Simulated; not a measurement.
A geometry relaxed with PBE0-D3(BJ)/def2-SVP run with an electronic-structure code, charge 0, multiplicity 1:

```xyz
20

C     -0.5407     2.0139    -0.1967
C      1.5271    -1.1518     0.1162
C      1.1120     0.1415    -0.1529
C      2.9091    -1.3651    -0.1180
C     -2.6572     1.1319     0.3768
H     -3.7284     1.1031     0.5829
H     -1.3713    -2.1664    -0.1941
H     -2.4260     3.2537    -0.0751
S      2.4659     1.0891    -0.7071
B     -1.5970    -0.0297     0.3517
H      0.1462     2.8210    -0.4718
H      3.4167    -2.3176     0.0393
C      3.5454    -0.2368    -0.5676
C     -0.2055     0.7119    -0.0162
C     -1.9904     2.2545     0.0341
H     -2.8938    -1.8281     0.6923
H      0.8492    -1.9218     0.4810
H     -1.3222    -1.8356     1.5324
C     -1.8352    -1.5508     0.5941
H      4.5962    -0.1170    -0.8279
```

Task: Write the SMILES of this molecule.

Result: `CB1C=CC=C1c1cccs1`
